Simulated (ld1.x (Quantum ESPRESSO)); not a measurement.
## revPBE ultrasoft dataset for Ga, scalar-relativistic all-electron reference.

ld1.x (Quantum ESPRESSO) 7.5 input, shortened:

```
&input
   title='Ga', zed=31., rel=1, dft='REVPBE', iswitch=3,
   config='[Ar] 3d10 4s2 4p1'
 /
 &inputp
   pseudotype=3, tm=.true., lloc=-2, rcloc=1.45,
   nlcc=.true., rcore=0.90,
   which_augfun='PSQ', rmatch_augfun_nc=.true.
 /
6
4S  1  0   2.00   0.00  1.65  1.95  0.0
4S  1  0   0.00  -0.05  1.65  1.95  0.0
4P  2  1   1.00   0.00  2.65  3.10  0.0
4P  2  1   0.00   0.35  2.65  3.10  0.0
3D  3  2  10.00   0.00  0.85  0.90  0.0
3D  3  2   0.00   2.50  0.85  0.90  0.0
 &test
   configts(1)='3d10 4s2 4p1'
 /
```

All-electron outer shells of the reference configuration (revPBE, scalar-relativistic, ld1.x):

```csv
shell,level (eV),outermost node (bohr),outermost maximum (bohr)
3s,-148.19,0.27,0.56
3p,-98.86,0.24,0.56
3d,-19.11,–,0.53
4s,-8.88,0.81,1.90
4p,-2.53,0.87,2.53
```

(1) Estimate the cutoffs (Ry, on a coarse ladder) from which the occupation-weighted sum of valence levels, in a spherical-Bessel basis at the reference potential, stays within 10 and 1 mRy of its value at 400 Ry.

(2) What does a ghost test show?

(3) Is the overlap operator S = 1 + Σ q|β⟩⟨β| positive definite (Bessel basis up to 400 Ry)?

(4) Which valence shell sets the plane-wave cutoff?

(5) Tests: 3d10 4s2 4p0; 3d10 4s1 4p0; 3d10 4s0 4p0; 3d9 4s0 4p0; 3d10 4s2 4p1.3; 3d10 4s0 4p3; 3d10 4s2 4p0.5. Which has the largest error in its energy relative to the reference configuration, and how large is it?

Answers

(1) 200 Ry and 300 Ry.

(2) No extra level below or beside the all-electron valence levels (s, p, d, f tested).

(3) Yes: its lowest eigenvalue is 0.40 (s channel).

(4) 3d: its level needs 200 Ry to come within 1 mRy, against 8 Ry for 4s.

(5) 3d9 4s0 4p0, with -268 meV (all-electron minus pseudo) on +121.42 eV.

Timing: the calculation behind this took 1.7 s of wall time on one thread (processor not recorded).
